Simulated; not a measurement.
Ra52+, 36 electrons, occupied as [Kr]. All-electron calculation, scalar-relativistic Kohn-Sham, LDA (Slater exchange, VWN5 correlation), spin-polarised, spherical densities, finite nucleus; Fermi nuclear charge, rms radius 5.7211 fm. Program: a radial shooting solver on a logarithmic mesh with Libxc functionals.

Unscreened Slater integrals over Kohn-Sham orbitals (hartree). They are taken over the spin-up orbitals. Empty in this configuration: 4d.

\begin{tabular}{lr}
integral & value \\ \hline
F0(4p,4p) & 2.7648 \\
F2(4p,4p) & 1.4323 \\
F0(4p,4s) & 2.8157 \\
G1(4p,4s) & 1.8880 \\
F0(4p,3d) & 3.4968 \\
F2(4p,3d) & 1.0244 \\
G1(4p,3d) & 0.33085 \\
G3(4p,3d) & 0.33682 \\
F0(4p,3p) & 3.4376 \\
F2(4p,3p) & 1.0930 \\
G0(4p,3p) & 0.29894 \\
G2(4p,3p) & 0.35810 \\
F0(4p,4d) & 2.7770 \\
F2(4p,4d) & 1.4141 \\
G1(4p,4d) & 1.7442 \\
G3(4p,4d) & 1.1228 \\
F0(4s,4s) & 2.8724 \\
F0(4s,3d) & 3.5907 \\
G2(4s,3d) & 0.35064 \\
F0(4s,3p) & 3.5283 \\
G1(4s,3p) & 0.36384 \\
F0(4s,4d) & 2.8307 \\
G2(4s,4d) & 1.4034 \\
F0(3d,3d) & 6.3274 \\
F2(3d,3d) & 3.2438 \\
F4(3d,3d) & 2.0917 \\
F0(3d,3p) & 5.9177 \\
F2(3d,3p) & 2.8448 \\
G1(3d,3p) & 3.0940 \\
G3(3d,3p) & 2.0514 \\
F0(3d,4d) & 3.5695 \\
F2(3d,4d) & 1.0903 \\
F4(3d,4d) & 0.55479 \\
G0(3d,4d) & 0.34339 \\
G2(3d,4d) & 0.44509 \\
G4(3d,4d) & 0.35315 \\
F0(3p,3p) & 5.6826 \\
F2(3p,3p) & 2.8361 \\
F0(3p,4d) & 3.4777 \\
F2(3p,4d) & 1.0919 \\
G1(3p,4d) & 0.26636 \\
G3(3p,4d) & 0.28257 \\
F0(4d,4d) & 2.7990 \\
F2(4d,4d) & 1.4207 \\
F4(4d,4d) & 0.96997 \\
\end{tabular}

Time and hardware: the run behind this needed 0.19 s on one thread (processor not recorded).
